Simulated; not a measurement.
Results of a calculation; reference values are marked as such.
All-electron atom: the holmium ion Ho39+ in [Ar] 3d9 4d1 (not the ground configuration).

Level of theory: scalar-relativistic Kohn-Sham, r2SCAN, spin-polarised, spherical densities, finite nucleus; open shells are filled with parallel spins first (spin-orbit coupling, left out, can overturn this in heavy ions); meta-GGA in the generalised Kohn-Sham scheme; Fermi nuclear charge, rms radius 5.2022 fm (a radial shooting solver on a logarithmic mesh with Libxc functionals).

Energy parts (eV):
part                      energy
total                 -316028.80
kinetic                343607.96
electron-nucleus      -718110.83
Hartree                 64048.20
exchange-correlation    -5574.14

Orbitals (lengths in bohr, moments of r in powers of bohr; <r^-3> diverges for s and p1/2):
| orbital | occ. | eigenvalue (eV) | <1/r> | <r^-3> |
|---|---|---|---|---|
| 1s down | 1 | -57394.86 | 76.04 | - |
| 1s up | 1 | -57394.85 | 76.04 | - |
| 2s up | 1 | -11104.40 | 17.75 | - |
| 2s down | 1 | -11097.49 | 17.75 | - |
| 2p up | 3 | -10043.99 | 16.42 | 13620 |
| 2p down | 3 | -10038.70 | 16.43 | 13630 |
| 3s up | 1 | -3759.675 | 6.705 | - |
| 3s down | 1 | -3754.024 | 6.699 | - |
| 3p up | 3 | -3432.804 | 6.289 | 3099 |
| 3p down | 3 | -3426.616 | 6.284 | 3091 |
| 3d up | 5 | -3036.490 | 5.967 | 416.9 |
| 3d down | 4 | -3028.073 | 5.963 | 416.3 |
| 4s up | 0 | -1821.427 | 3.290 | - |
| 4s down | 0 | -1805.048 | 3.302 | - |
| 4p up | 0 | -1696.824 | 3.118 | 1033 |
| 4p down | 0 | -1680.185 | 3.126 | 1040 |
| 4d up | 1 | -1543.700 | 2.954 | 137.6 |
| 4d down | 0 | -1527.395 | 2.962 | 139.0 |
| 4f up | 0 | -1400.550 | 2.750 | 33.71 |
| 4f down | 0 | -1386.629 | 2.761 | 34.13 |
| 5d up | 0 | -946.3351 | 1.813 | 66.07 |

The highest occupied level is 4d up at -1543.7 eV. The configuration is held as typed, so some empty levels lie below it. The spin density at the nucleus is -18.94 e/bohr^3 (1s -0.66, 2s -42.46, 3s 24.18). Summed over all electrons, <r^2> = 1.171 bohr^2, which gives a Langevin (diamagnetic) susceptibility term of -0.927 x 10^-6 cm^3/mol. The electron density at the nucleus is 8.43e+05 e/bohr^3 (large components only). Spin moment in Bohr magnetons: 2.

The run behind this took 0.19 s (wall time) on one thread (processor not recorded).
